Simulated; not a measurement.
Correlation energies of `BSC(O)OC` by basis set

```xyz
13

B    -1.370   -0.476    1.864
S    -1.340    0.670    0.540
C    -0.388   -0.236   -0.799
O    -1.190   -0.502   -1.873
O     0.685    0.523   -1.216
C     1.738    0.619   -0.283
H    -0.820   -1.532    1.765
H    -1.950   -0.148    2.853
H    -0.083   -1.190   -0.354
H    -1.348    0.324   -2.346
H     2.543    1.161   -0.775
H     2.095   -0.376    0.008
H     1.427    1.163    0.615
```

Total charge 0; spin multiplicity 1. Geometry: relaxed with PBE0-D4/def2-TZVP. It is one conformer, not always the lowest. Frozen core, restricted reference. CBS rows extrapolate triple and quadruple zeta; past MP2 they add the triple-zeta difference.

| basis | HF (Eh) | MP2 corr. | CCSD corr. | (T) | CCSD(T) total |
| --- | --- | --- | --- | --- | --- |
| def2-TZVPP | -651.85999 | -1.09891 | ? | ? | ? |
| def2-QZVPP | -651.88300 | ? | – | – | – |
| CBS(def2) | -651.88617 | ? | -1.29061 | as TZ | ? |

(1) Fill in the withheld values. (Estimate.)

Results:

(1) Computed: def2-TZVPP CCSD corr.: -1.14628; def2-TZVPP (T): -0.04795; def2-TZVPP CCSD(T) total: -653.05422; def2-QZVPP MP2 corr.: -1.18182; CBS(def2) MP2 corr.: -1.24323; CBS(def2) CCSD(T) total: -653.22473.

Wall-clock times of runs on this molecule (13 atoms): PBE0-D4/def2-TZVPP single point, 4 s; MP2/def2-QZVPP single point, 6.5 s; CCSD(T)/def2-TZVPP single point, 14 s; PBE0-D4/def2-TZVP relaxation, 30 s. They ran on one NVIDIA H100 GPU, with 2 threads of AMD EPYC 7R13. The hosts and some GPUs were shared, so the times are rough. The program was a development build.
